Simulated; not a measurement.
Results of a calculation; reference values are marked as such.
Be+, configuration [He] 2s1. Level of theory: scalar-relativistic Kohn-Sham, PBE, spin-polarised, spherical densities, point nucleus; open shells are filled with parallel spins first (a radial shooting solver on a logarithmic mesh with Libxc functionals).

Unscreened Slater integrals over Kohn-Sham orbitals (cm^-1). They are taken over the spin-up orbitals.

| integral | value |
|---|---|
| F0(2s,2s) | 88094 |
| F0(2s,1s) | 122820 |
| G0(2s,1s) | 9044.2 |
| F0(1s,1s) | 494870 |

Time and hardware: the calculation behind this took 0.06 s on one thread (processor not recorded).
